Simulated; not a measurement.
Reactions of `C=C[SiH](O)Cl`.

Calculated with an electronic-structure code (gas phase, PBE0-D4/def2-TZVP geometries, no zero-point term in ΔE). CBS: MP2 limit from def2 TZ/QZ plus the TZ coupled-cluster correction, frozen cores. This one scheme is used for every species. DFT in def2-TZVPP. B3LYP here is the variant with VWN-RPA as its local correlation; programs differ in this. Open shells (•) are unrestricted, without spin–orbit coupling. For Ge outer-core shells are correlated without core-valence functions, which leaves a few kJ/mol of doubt a bond. Scalar relativity is left out up to krypton. Each species was taken in one conformer, which may not be the lowest.

```json
{"reaction": "`C=C[SiH](O)Cl` + `CO[SiH](Cl)OC` → `CO[Si@H](Cl)[Si@H](O)Cl` + `C=COC`", "ωB97X-V (kcal/mol)": "38.7", "MP2/CBS(def2) (kcal/mol)": "43.7", "HF/CBS(def2) (kcal/mol)": "46.7", "B3LYP-D4 (kcal/mol)": "38.4"}
{"reaction": "`C=C[SiH](O)Cl` + `C[SiH2]O` → `O[SiH2]C[SiH](O)Cl` + `C=C`", "ωB97X-V (kcal/mol)": "-5.5", "MP2/CBS(def2) (kcal/mol)": "-5.7", "HF/CBS(def2) (kcal/mol)": "-2.5", "B3LYP-D4 (kcal/mol)": "-5.4"}
{"reaction": "`C=C[SiH](O)Cl` → `O[SiH2]/C=C/Cl`", "ωB97X-V (kcal/mol)": "38.6", "MP2/CBS(def2) (kcal/mol)": "40.2", "HF/CBS(def2) (kcal/mol)": "41.4", "B3LYP-D4 (kcal/mol)": "38.2"}
{"reaction": "`C=C[SiH](O)Cl` + NH₃ → `C=C[SiH](N)Cl` + H₂O", "ωB97X-V (kcal/mol)": "9.5", "MP2/CBS(def2) (kcal/mol)": "8.4", "HF/CBS(def2) (kcal/mol)": "11.3", "B3LYP-D4 (kcal/mol)": "9.4"}
{"reaction": "`C=C[SiH](O)Cl` + `C[SiH](O)O` → `C=C[Si@@H](O)O[Si@@H](C)O` + HCl", "ωB97X-V (kcal/mol)": "-5.1", "MP2/CBS(def2) (kcal/mol)": "-4.3", "HF/CBS(def2) (kcal/mol)": "-6.2", "B3LYP-D4 (kcal/mol)": "-6.1"}
{"reaction": "`C=C[SiH](O)Cl` → `C=CCl` + `O[SiH]`", "ωB97X-V (kcal/mol)": "86.9", "MP2/CBS(def2) (kcal/mol)": "91.1", "HF/CBS(def2) (kcal/mol)": "85.7", "B3LYP-D4 (kcal/mol)": "83.1"}
{"reaction": "`C=C[SiH](O)Cl` + `O[SiH2]C[SiH](O)Cl` → `O[Si@H](Cl)C[Si@H](O)Cl` + `C=C[SiH2]O`", "ωB97X-V (kcal/mol)": "1.8", "MP2/CBS(def2) (kcal/mol)": "1.9", "HF/CBS(def2) (kcal/mol)": "1.9", "B3LYP-D4 (kcal/mol)": "1.7"}
{"reaction": "`C=C[SiH](O)Cl` + HCl → `C=C[SiH](Cl)Cl` + H₂O", "ωB97X-V (kcal/mol)": "1.1", "MP2/CBS(def2) (kcal/mol)": "-1.0", "HF/CBS(def2) (kcal/mol)": "3.0", "B3LYP-D4 (kcal/mol)": "1.2"}
{"reaction": "`C=C[SiH](O)Cl` → `[OH]`• + `C=C[SiH]Cl`•", "ωB97X-V (kcal/mol)": "131.4", "MP2/CBS(def2) (kcal/mol)": "145.2", "HF/CBS(def2) (kcal/mol)": "98.3", "B3LYP-D4 (kcal/mol)": "126.4"}
{"reaction": "`C=C[SiH](O)Cl` + `O[SiH](O)[NH][GeH3]` → `O[SiH](O)N[SiH](O)Cl` + `C=[CH][GeH3]`", "ωB97X-V (kcal/mol)": "-12.8", "MP2/CBS(def2) (kcal/mol)": "-13.4", "HF/CBS(def2) (kcal/mol)": "-11.3", "B3LYP-D4 (kcal/mol)": "-13.3"}
```

Give the CCSD(T)/CBS values in the same order. (Best estimate.)

The program gave: 41.7, -5.6, 39.5, 8.7, -5.5, 86.0, 1.8, 0.2, 133.9, -13.4 kcal/mol.

Largest T1 diagnostic: 0.026, for `C=C[SiH]Cl`•, so its coupled-cluster energy is less sure.

Wall times of runs on species here (2 to 18 atoms): PBE0-D4/def2-TZVPP single point (24 runs), 0.2 to 14 s each on 2 to 4 threads, plus one NVIDIA H100 GPU for 7 of the runs; B3LYP-D4/def2-TZVPP single point (24 runs), 0.25 to 22 s each on 2 to 4 threads, plus one NVIDIA H100 GPU for 7 of the runs; wB97X-V/def2-TZVPP single point (24 runs), 0.5 to 20 s each on 2 to 4 threads, plus one NVIDIA H100 GPU for 7 of the runs; CCSD(T)/def2-TZVPP single point (24 runs), 0.25 s to 2.8 min each on 2 to 4 threads, plus one NVIDIA H100 GPU for 7 of the runs; PBE0-D4/def2-TZVP relaxation (24 runs), 0.65 to 85 s each on 2 to 4 threads, plus one NVIDIA H100 GPU for 7 of the runs; PBE0-D4/def2-TZVP vibrational analysis (16 runs), 0.8 s to 4 min each on 2 to 4 threads. They ran on various AMD EPYC, Arm Neoverse and Intel Xeon processors (where recorded). Some hosts and some GPUs were shared, so the times are rough. The program was a development build.
